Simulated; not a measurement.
Start from `CC(C)OB(F)S` and change one atom or group to get `CC(C)O[SiH](F)Cl`.

PBE0-D4/def2-TZVP geometries, multiplicity 1. Each molecule was computed in one conformer, which needn't be the lowest.

| property | `CC(C)OB(F)S` |
| --- | --- |
| HOMO energy (PBE0/def2-TZVPP) / eV | -7.61 |
| LUMO energy (PBE/def2-TZVPP) / eV | -0.29 |
| HOMO–LUMO gap (PBE/def2-TZVPP) / eV | 6.05 |
| size of the dipole moment (PBE/def2-TZVPP) / D | 2.40 |
| HOMO energy (PBE/def2-TZVPP) / eV | -6.34 |
| HOMO energy (ωB97M-V/def2-TZVPP) / eV | -9.80 |

Give the same properties after the change, and the shifts. (Best estimate.)

Computed: 
| property | `CC(C)O[SiH](F)Cl` | shift |
| --- | --- | --- |
| HOMO energy (PBE0/def2-TZVPP) / eV | -8.83 | -1.22 |
| LUMO energy (PBE/def2-TZVPP) / eV | 0.12 | 0.41 |
| HOMO–LUMO gap (PBE/def2-TZVPP) / eV | 7.41 | 1.36 |
| size of the dipole moment (PBE/def2-TZVPP) / D | 1.79 | -0.61 |
| HOMO energy (PBE/def2-TZVPP) / eV | -7.30 | -0.96 |
| HOMO energy (ωB97M-V/def2-TZVPP) / eV | -11.21 | -1.41 |

With PBE0 the HOMO falls by 1.22 eV and the LUMO rises by 0.40 eV, so the gap widens by about 1.62 eV. PBE moves the HOMO by -0.96 eV and ωB97M-V by -1.41 eV. Dipoles are sizes alone; their direction can turn.

Positive LUMOs are unbound, so they and the gaps depend on the basis.

Wall times of runs on species here (15 atoms): PBE0-D4/def2-TZVPP single point (2 runs), 2.3 to 2.9 s each; wB97M-V/def2-TZVPP single point (2 runs), 4.6 to 6.5 s each; PBE0-D4/def2-TZVP relaxation (2 runs), 29 s to 2.4 min each. They ran on one NVIDIA H100 GPU, with 2 threads of AMD EPYC 7R13. The hosts and some GPUs were shared, and the program was a development build.
